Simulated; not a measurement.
Born–Oppenheimer molecular dynamics of CH₉AlFNO (14 atoms, charge 0, multiplicity 1). It starts from a rough guess of a transition structure, not a stationary point.

All numbers below come from UKS PBE-D4/6-31G.

* ensemble: NVE (velocity Verlet)
* time step: 0.5 fs
* steps asked: 150
* starting velocities drawn for: 300 K
* seed: 797586

Frames 5 fs apart, positions in Å.

Velocities at 10.0 fs (Å/ps):

```
Al 6.52 -4.75 6.91
H -46.62 11.61 -28.94
C -2.61 4.76 -2.99
F -4.08 2.73 -5.20
H 21.76 -13.89 51.91
N -4.61 0.56 -3.10
H 2.82 -18.69 -24.89
O 4.08 0.81 2.91
H 2.83 26.20 0.58
H 3.15 14.44 12.54
H -16.45 6.38 -17.64
H -16.37 0.33 -31.63
H -19.59 -29.83 -11.00
H 1.23 1.83 -5.26
```

```xyz
14
Properties=species:S:1:pos:R:3 time_fs=10.0 energy_less_start_eV=-0.434 T=578
Al -0.285 0.054 -1.087
H 1.129 -0.465 -0.921
C -1.542 -1.315 -0.699
F -0.305 1.002 -2.506
H 0.704 1.202 1.105
N -0.061 1.515 0.598
H 1.826 -0.126 0.443
O 2.027 0.165 1.328
H -2.242 -1.409 -1.540
H -1.035 -2.278 -0.612
H -2.113 -1.112 0.213
H 0.196 2.452 0.314
H -0.875 1.590 1.184
H 1.560 -0.414 1.908
14
Properties=species:S:1:pos:R:3 time_fs=15.0 energy_less_start_eV=-0.377 T=543
Al -0.256 0.040 -1.051
H 1.219 -0.516 -1.012
C -1.563 -1.292 -0.711
F -0.328 1.018 -2.534
H 0.825 1.133 1.296
N -0.088 1.514 0.579
H 1.873 -0.217 0.306
O 2.050 0.171 1.340
H -2.266 -1.309 -1.568
H -1.014 -2.245 -0.545
H -2.223 -1.096 0.162
H 0.090 2.454 0.137
H -0.998 1.466 1.117
H 1.559 -0.505 1.972
14
Properties=species:S:1:pos:R:3 time_fs=20.0 energy_less_start_eV=-0.472 T=605
Al -0.222 0.043 -1.018
H 1.591 -0.657 -1.005
C -1.606 -1.273 -0.713
F -0.353 1.033 -2.554
H 0.677 1.240 1.059
N -0.110 1.495 0.567
H 1.990 -0.188 0.458
O 2.059 0.159 1.346
H -2.253 -1.320 -1.610
H -1.086 -2.223 -0.533
H -2.296 -1.104 0.129
H -0.047 2.364 0.063
H -1.021 1.439 0.977
H 1.748 -0.523 1.920
14
Properties=species:S:1:pos:R:3 time_fs=25.0 energy_less_start_eV=-0.495 T=619
Al -0.173 0.055 -0.997
H 1.645 -0.675 -0.971
C -1.659 -1.255 -0.709
F -0.378 1.041 -2.557
H 0.854 1.250 1.072
N -0.162 1.470 0.512
H 2.157 -0.236 0.349
O 2.069 0.157 1.364
H -2.202 -1.393 -1.660
H -1.203 -2.259 -0.555
H -2.355 -1.090 0.129
H -0.117 2.383 -0.001
H -1.079 1.402 1.009
H 1.947 -0.653 2.001
14
Properties=species:S:1:pos:R:3 time_fs=30.0 energy_less_start_eV=-1.004 T=943
Al -0.118 0.068 -0.988
H 1.397 -0.549 -0.924
C -1.700 -1.248 -0.707
F -0.398 1.040 -2.539
H 0.699 1.201 1.036
N -0.200 1.446 0.444
H 2.247 -0.206 0.457
O 2.079 0.143 1.376
H -2.206 -1.391 -1.692
H -1.306 -2.278 -0.531
H -2.425 -1.031 0.106
H -0.174 2.372 0.025
H -0.976 1.362 1.098
H 2.179 -0.600 1.961
14
Properties=species:S:1:pos:R:3 time_fs=35.0 energy_less_start_eV=-0.596 T=681
Al -0.082 0.080 -0.996
H 1.272 -0.437 -0.877
C -1.722 -1.245 -0.710
F -0.413 1.030 -2.502
H 0.599 1.154 0.966
N -0.230 1.420 0.386
H 2.312 -0.167 0.426
O 2.088 0.135 1.392
H -2.256 -1.285 -1.669
H -1.384 -2.257 -0.439
H -2.485 -0.935 0.023
H -0.212 2.407 0.079
H -0.962 1.324 1.119
H 2.396 -0.593 2.034
14
Properties=species:S:1:pos:R:3 time_fs=40.0 energy_less_start_eV=-0.506 T=625
Al -0.082 0.086 -1.021
H 1.633 -0.473 -0.832
C -1.726 -1.229 -0.714
F -0.423 1.016 -2.455
H 0.766 1.138 0.954
N -0.263 1.406 0.354
H 2.308 -0.127 0.455
O 2.102 0.123 1.410
H -2.286 -1.209 -1.686
H -1.462 -2.252 -0.359
H -2.501 -0.801 -0.020
H -0.213 2.405 0.122
H -1.068 1.266 0.969
H 2.562 -0.457 2.032
14
Properties=species:S:1:pos:R:3 time_fs=45.0 energy_less_start_eV=-0.273 T=478
Al -0.091 0.075 -1.053
H 1.817 -0.439 -0.887
C -1.720 -1.193 -0.718
F -0.428 1.006 -2.412
H 0.512 1.197 0.847
N -0.256 1.399 0.361
H 2.268 -0.148 0.446
O 2.114 0.120 1.429
H -2.221 -1.244 -1.688
H -1.571 -2.208 -0.350
H -2.404 -0.671 -0.032
H -0.220 2.391 0.097
H -1.159 1.170 0.814
H 2.712 -0.338 2.067
14
Properties=species:S:1:pos:R:3 time_fs=50.0 energy_less_start_eV=-0.481 T=610
Al -0.095 0.040 -1.080
H 1.628 -0.309 -1.026
C -1.697 -1.142 -0.724
F -0.434 1.008 -2.388
H 0.616 1.134 1.171
N -0.269 1.406 0.361
H 2.240 -0.218 0.463
O 2.120 0.122 1.449
H -2.178 -1.297 -1.727
H -1.626 -2.184 -0.325
H -2.332 -0.544 -0.022
H -0.268 2.374 0.020
H -1.179 1.117 0.728
H 2.851 -0.199 2.046
14
Properties=species:S:1:pos:R:3 time_fs=55.0 energy_less_start_eV=-0.512 T=626
Al -0.092 -0.011 -1.096
H 1.341 -0.209 -1.149
C -1.666 -1.098 -0.732
F -0.445 1.028 -2.389
H 0.355 1.231 1.097
N -0.253 1.394 0.394
H 2.179 -0.269 0.571
O 2.125 0.127 1.465
H -2.176 -1.259 -1.684
H -1.601 -2.079 -0.259
H -2.323 -0.482 -0.097
H -0.280 2.341 -0.006
H -1.207 1.172 0.740
H 2.921 -0.047 1.974
14
Properties=species:S:1:pos:R:3 time_fs=60.0 energy_less_start_eV=-0.572 T=667
Al -0.099 -0.059 -1.107
H 1.563 -0.299 -1.211
C -1.639 -1.062 -0.735
F -0.461 1.062 -2.408
H 0.502 1.316 1.308
N -0.271 1.377 0.409
H 2.149 -0.325 0.568
O 2.120 0.136 1.485
H -2.219 -1.215 -1.680
H -1.523 -2.006 -0.156
H -2.377 -0.430 -0.178
H -0.194 2.313 -0.015
H -1.226 1.286 0.769
H 3.051 0.092 1.914
14
Properties=species:S:1:pos:R:3 time_fs=65.0 energy_less_start_eV=-0.540 T=643
Al -0.096 -0.092 -1.119
H 1.786 -0.491 -1.189
C -1.647 -1.044 -0.731
F -0.477 1.098 -2.429
H 0.441 1.308 1.139
N -0.271 1.363 0.447
H 2.115 -0.307 0.618
O 2.121 0.145 1.506
H -2.183 -1.288 -1.658
H -1.481 -1.931 -0.117
H -2.367 -0.390 -0.212
H -0.082 2.265 -0.042
H -1.239 1.381 0.830
H 3.021 0.225 1.779
```

Of the whole run (75 fs, mean temperature of the second half 610 K): The conserved energy stayed within 0.74 meV per atom of its start (net change -0.33 meV per atom), so the integration is sound. The system heated up, since it started high on the potential surface and ran downhill. A run of 0.075 ps of so small a system gives no equilibrium averages. The orbitals stay closed-shell, which can raise the energy where a bond breaks towards radicals; this wasn't checked here. Limits of this set-up: no polarisation functions.

Run time: 11 min on 1 thread of Arm Neoverse V2, with other jobs on the host, peak memory 0.15 GiB.
